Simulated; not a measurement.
Species: Ds I. Configuration: [Rn] 5f14 6d9 7s1 (a chosen configuration; the ground configuration is not known). Method: Dirac Kohn-Sham, exchange-only LDA, spin-unpolarised, spherical densities, finite nucleus; open shells are shared between the two j in proportion to 2j + 1; Fermi nuclear charge, rms radius 6.05 fm (estimated from 0.836 A^(1/3) + 0.57 fm); computed with a radial shooting solver on a logarithmic mesh with Libxc functionals.

Unscreened Slater integrals over Kohn-Sham orbitals (cm^-1). Large and small components are both included. Empty in this configuration: 7p1/2.

\begin{tabular}{lr}
integral & value \\ \hline
F0(6d5/2,6d5/2) & 97607 \\
F2(6d5/2,6d5/2) & 49895 \\
F4(6d5/2,6d5/2) & 32717 \\
F0(6d5/2,6d3/2) & 102440 \\
F2(6d5/2,6d3/2) & 52450 \\
G2(6d5/2,6d3/2) & 52119 \\
G4(6d5/2,6d3/2) & 34333 \\
F0(6d5/2,7s1/2) & 82202 \\
G2(6d5/2,7s1/2) & 31735 \\
F0(6d5/2,6p3/2) & 116140 \\
F2(6d5/2,6p3/2) & 54636 \\
G1(6d5/2,6p3/2) & 61221 \\
G3(6d5/2,6p3/2) & 38137 \\
F0(6d5/2,7p1/2) & 64718 \\
G3(6d5/2,7p1/2) & 14478 \\
F0(6d3/2,6d3/2) & 108020 \\
F2(6d3/2,6d3/2) & 55999 \\
F0(6d3/2,7s1/2) & 84766 \\
G2(6d3/2,7s1/2) & 28402 \\
F0(6d3/2,6p3/2) & 124450 \\
F2(6d3/2,6p3/2) & 61680 \\
G1(6d3/2,6p3/2) & 73256 \\
G3(6d3/2,6p3/2) & 45607 \\
F0(6d3/2,7p1/2) & 65956 \\
G1(6d3/2,7p1/2) & 17941 \\
F0(7s1/2,7s1/2) & 73980 \\
F0(7s1/2,6p3/2) & 90889 \\
G1(7s1/2,6p3/2) & 12274 \\
F0(7s1/2,7p1/2) & 60848 \\
G1(7s1/2,7p1/2) & 36966 \\
F0(6p3/2,6p3/2) & 152050 \\
F2(6p3/2,6p3/2) & 83082 \\
F0(6p3/2,7p1/2) & 68657 \\
G2(6p3/2,7p1/2) & 4015.0 \\
F0(7p1/2,7p1/2) & 52874 \\
\end{tabular}

The run behind this took 0.3 s on one thread (processor not recorded).
